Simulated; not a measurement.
Geometry optimisation, RHF/def2-SVP.

Input:

```yaml
crystal:
  periodic: [false, false, false]
  atoms:
    - { symbol: W, position_ang: [0.0, 0.0, 0.0] }
    - { symbol: F, position_ang: [0.0, 0.0, 2.2] }
    - { symbol: O, position_ang: [1.94, 0.0, 0.0] }
    - { symbol: H, position_ang: [2.2771, -0.9519, -0.0197] }
    - { symbol: H, position_ang: [0.0, 1.72, 0.0] }
    - { symbol: H, position_ang: [-1.72, 0.0, 0.0] }
    - { symbol: H, position_ang: [0.0, -1.72, 0.0] }
    - { symbol: H, position_ang: [0.0, 0.0, -1.72] }
    - { symbol: H, position_ang: [1.3275, 1.3829, 0.637] }
    - { symbol: H, position_ang: [0.9769, 1.0177, 1.6302] }
basis:
  gaussian: { orbitals: def2-SVP }
hamiltonian:
  xc: hf
relax:
  f_tol: 0.15
  max_steps: 25
  restrain:
    - { distance: [0, 8], at: 1.72, k: 30.0 }
    - { distance: [9, 1], at: 0.92, k: 30.0 }
    - { distance: [0, 1], at: 3.05, k: 30.0 }
    - { distance: [9, 8], at: 1.86, k: 30.0 }
```

Command:

```bash
$ dft run input.yaml --threads 1 --pin off --max-ram 2048MiB --backend cpu --events-out ev --progress --plain --runs-dir out
```

Task: Where does it end, and by what steps?

Result: The run ended unconverged. The restraints hold the end off the free minimum; the threshold counts their pulls, which the force column leaves out. Restrained pairs: W1–H9 (2.02 → 1.71 Å), F2–H10 (1.52 → 0.91 Å), W1–F2 (2.20 → 3.05 Å), H9–H10 (1.11 → 1.87 Å). After 24 steps the energy has fallen by 7.237 eV (the restraints' own energy left out); H6 moved furthest, 1.32 Å.

| step | energy less start (eV) | largest force component (eV/Å) | accepted |
| --- | --- | --- | --- |
| 0 | 0.0000 | 6.326 | yes |
| 1 | -0.2192 | 4.547 | yes |
| 2 | -1.6793 | 3.581 | yes |
| 3 | -3.1727 | 3.449 | yes |
| 4 | -4.5079 | 2.095 | yes |
| 5 | -5.1225 | 1.867 | yes |
| 6 | -5.2966 | 3.653 | yes |
| 7 | -5.6509 | 0.921 | yes |
| 8 | -5.7499 | 0.674 | yes |
| 9 | -5.8120 | 0.932 | yes |
| 10 | -5.9033 | 0.831 | yes |
| 11 | -6.0284 | 1.153 | yes |
| 12 | -6.0374 | 3.968 | no |
| 13 | -6.1692 | 1.210 | yes |
| 14 | -6.3028 | 1.133 | yes |
| 15 | -6.4367 | 1.044 | yes |
| 16 | -6.4874 | 3.231 | yes |
| 17 | -6.6834 | 1.324 | yes |
| 18 | -6.6556 | 2.586 | no |
| 19 | -6.7563 | 1.188 | yes |
| 20 | -6.8224 | 0.572 | yes |
| 21 | -6.9349 | 0.647 | yes |
| 22 | -7.0570 | 1.111 | yes |
| 23 | -7.0856 | 2.164 | yes |
| 24 | -7.2369 | 0.376 | yes |

```xyz
10
Properties=species:S:1:pos:R:3
W 0.265 0.118 -0.337
F 1.256 0.207 2.546
O 1.921 -0.658 -0.231
H 2.482 -0.827 0.511
H 0.245 1.591 -1.149
H -0.801 -0.223 0.920
H -0.894 -1.062 -0.624
H -0.269 0.057 -1.920
H 0.012 1.466 0.686
H 0.583 0.781 2.326
```

The run took 2.7 min on 1 thread of Intel(R) Xeon(R) Processor @ 2.50GHz (Skylake/Cascade Lake), on a shared host, peak memory 0.21 GiB.
